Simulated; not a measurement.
Lv, 116 electrons, occupied as [Rn] 5f14 6d10 7p6 (a chosen configuration; the ground configuration is not known).

Calculated with a radial shooting solver on a logarithmic mesh with Libxc functionals: scalar-relativistic Kohn-Sham, LDA (Slater exchange, Perdew-Wang correlation), spin-unpolarised, spherical densities, finite nucleus; Fermi nuclear charge, rms radius 6.12 fm (estimated from 0.836 A^(1/3) + 0.57 fm).

Energy parts (Ry):
total: -103238.6606
kinetic: 141278.6861
electron-nucleus: -279279.6325
Hartree: 36175.2403
exchange-correlation: -1412.9546

Orbitals (lengths in bohr, moments of r in powers of bohr; r(max) is where P^2 peaks; r(90%) holds 90 % of the orbital's charge):
orbital,occ.,eigenvalue (Ry),<r>,r(max),<1/r>,r(90%)
1s,2,-15570.44,0.009139,0.004753,206.1,0.0176
2s,2,-3229.166,0.03844,0.03189,48.62,0.0611
2p,6,-2360.366,0.03967,0.03033,32.96,0.0654
3s,2,-873.9284,0.1009,0.09309,17.11,0.149
3p,6,-643.3912,0.1118,0.1030,12.92,0.168
3d,10,-513.7788,0.1037,0.08572,11.53,0.160
4s,2,-254.9713,0.2151,0.2067,7.453,0.308
4p,6,-180.5021,0.2448,0.2349,5.900,0.353
4d,10,-131.3124,0.2532,0.2380,5.253,0.372
4f,14,-87.01538,0.2393,0.1997,4.881,0.363
5s,2,-69.33612,0.4214,0.4098,3.551,0.592
5p,6,-44.22860,0.4927,0.4750,2.847,0.696
5d,10,-26.03490,0.5531,0.5213,2.437,0.794
6s,2,-14.39584,0.8405,0.7994,1.651,1.18
5f,14,-9.58427,0.6399,0.5661,2.021,0.955
6p,6,-7.27200,1.047,0.9726,1.268,1.48
6d,10,-2.23125,1.387,1.210,0.9340,2.03
7p,6,-0.50182,2.848,2.398,0.4428,4.21

The highest occupied level is 7p at -6.828 eV. Summed over all electrons, <r^2> = 100.7 bohr^2, which gives a Langevin (diamagnetic) susceptibility term of -79.7 x 10^-6 cm^3/mol.

Run time: the run behind this needed 0.13 s of wall time on one thread (processor not recorded).
